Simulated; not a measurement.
Start from `N#[C][GeH]([Cl])[Cl]` and change one atom or group to get `C[NH][GeH]([Cl])[Cl]`.

PBE0-D4/def2-TZVP geometries, multiplicity 1. Each molecule was computed in one conformer, which needn't be the lowest.

Scalar relativity is left out up to krypton.

```json
{"property": "size of the dipole moment (PBE/def2-TZVPP) / D", "`N#[C][GeH]([Cl])[Cl]`": "2.81"}
{"property": "size of the dipole moment (B3LYP/def2-TZVPP) / D", "`N#[C][GeH]([Cl])[Cl]`": "2.91"}
{"property": "LUMO energy (B3LYP/def2-TZVPP) / eV", "`N#[C][GeH]([Cl])[Cl]`": "-1.83"}
{"property": "size of the dipole moment (ωB97M-V/def2-TZVPP) / D", "`N#[C][GeH]([Cl])[Cl]`": "2.92"}
{"property": "LUMO energy (PBE0/def2-TZVPP) / eV", "`N#[C][GeH]([Cl])[Cl]`": "-1.55"}
{"property": "HOMO energy (PBE/def2-TZVPP) / eV", "`N#[C][GeH]([Cl])[Cl]`": "-8.37"}
```

Question: Give the same properties after the change, and the shifts. (Best estimate.)

Answer: The calculation gave: 
```csv
property,`C[NH][GeH]([Cl])[Cl]`,shift
size of the dipole moment (PBE/def2-TZVPP) / D,2.37,-0.44
size of the dipole moment (B3LYP/def2-TZVPP) / D,2.37,-0.54
LUMO energy (B3LYP/def2-TZVPP) / eV,-0.74,1.09
size of the dipole moment (ωB97M-V/def2-TZVPP) / D,2.32,-0.60
LUMO energy (PBE0/def2-TZVPP) / eV,-0.42,1.13
HOMO energy (PBE/def2-TZVPP) / eV,-6.10,2.27
```

With PBE0 the HOMO rises by 2.33 eV and the LUMO rises by 1.13 eV, so the gap narrows by about 1.20 eV. PBE moves the HOMO by 2.27 eV and ωB97M-V by 2.25 eV. The zero-point energy changes by 121.4 kJ/mol with +12 modes. Dipoles are sizes alone; their direction can turn.

Positive LUMOs are unbound, so they and the gaps depend on the basis.

B3LYP here is the variant with VWN-RPA as its local correlation; programs differ in this.

Wall times of runs on species here (6 to 10 atoms): PBE0-D4/def2-TZVPP single point (2 runs), 1.1 to 8 s each; B97M-V/def2-TZVPP single point (2 runs), 1.9 to 22 s each; wB97M-V/def2-TZVPP single point (2 runs), 3.2 to 26 s each; PBE0-D4/def2-TZVP relaxation (2 runs), 7.5 to 72 s each; PBE0-D4/def2-TZVP vibrational analysis (2 runs), 34 s to 6 min each. They ran on 4 threads of AMD EPYC 9R45 or Arm Neoverse N1. The hosts were shared, so the times are rough. The program was a development build.
